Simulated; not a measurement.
U XXII, configuration [Xe] 4f14 5d3 (the NIST ground configuration).

Calculated with a radial shooting solver on a logarithmic mesh with Libxc functionals: non-relativistic Kohn-Sham, LB94 model potential, spin-polarised, spherical densities, point nucleus; open shells are filled with parallel spins first (spin-orbit coupling, left out, can overturn this in heavy ions); relativity is left out, which matters for an element this heavy.

Energy parts (eV):
kinetic: 695216.58
electron-nucleus: -1614742.11
Hartree: 236638.85
(The LB94 potential has no energy functional, so no total or exchange-correlation energy is given.)

Orbitals (lengths in bohr, moments of r in powers of bohr; r(max) is where P^2 peaks; r(90%) holds 90 % of the orbital's charge):
orbital  occ.  eigenvalue (eV)  r(90%)      <r^2>      <r>   r(max)
1s down     1        -101167.7  0.0292  0.0003603  0.01643  0.01091
1s up       1        -101167.7  0.0292  0.0003603  0.01643  0.01091
2s up       1        -17956.44   0.105   0.005529  0.06872  0.05901
2s down     1        -17956.00   0.105   0.005529  0.06872  0.05901
2p up       3        -17396.78  0.0933   0.004057  0.05793  0.04566
2p down     3        -17396.55  0.0933   0.004057  0.05792  0.04566
3s up       1        -4882.880   0.249    0.03326   0.1709   0.1595
3s down     1        -4882.729   0.249    0.03326   0.1709   0.1595
3p up       3        -4607.253   0.241    0.03032   0.1621   0.1494
3p down     3        -4606.999   0.241    0.03032   0.1621   0.1494
3d up       5        -4091.107   0.216    0.02293   0.1404   0.1163
3d down     5        -4090.560   0.216    0.02293   0.1404   0.1163
4s up       1        -1575.798   0.517     0.1491   0.3643   0.3478
4s down     1        -1575.482   0.518     0.1492   0.3646   0.3479
4p up       3        -1448.053   0.522     0.1493   0.3634   0.3443
4p down     3        -1447.727   0.522     0.1495   0.3637   0.3444
4d up       5        -1209.804   0.528     0.1475   0.3587   0.3315
4d down     5        -1209.471   0.528     0.1477   0.3590   0.3316
4f up       7        -880.2332   0.527     0.1368   0.3432   0.2798
4f down     7        -879.9916   0.528     0.1370   0.3434   0.2798
5s up       1        -672.5826    1.00     0.5717   0.7170   0.6978
5s down     1        -671.5871   0.998     0.5689   0.7151   0.6962
5p up       3        -620.1981    1.03     0.6064   0.7374   0.7147
5p down     3        -619.0322    1.03     0.6034   0.7353   0.7129
5d up       3        -526.3931    1.11     0.6871   0.7826   0.7515
5d down     0        -524.9504    1.11     0.6836   0.7803   0.7492

The highest occupied level is 5d up at -526.39 eV. For comparison, the ionisation energy in NIST's Atomic Spectra Database is 525 eV (theoretical). In exact Kohn-Sham theory the highest level is minus the ionisation energy; the functional's error, spin-orbit coupling or QED terms that a run lacks, the filling of open shells and the uncertainty of a tabulated value can all part the two. The spin density at the nucleus is -2.989 e/bohr^3 (1s 0.163, 2s -1.566, 3s 0.723, 4s 3.223, 5s -5.532). Summed over all electrons, <r^2> = 11.93 bohr^2, which gives a Langevin (diamagnetic) susceptibility term of -9.45 x 10^-6 cm^3/mol. Spin moment in Bohr magnetons: 3.

The run behind this took 0.22 s of wall time on one thread (processor not recorded).
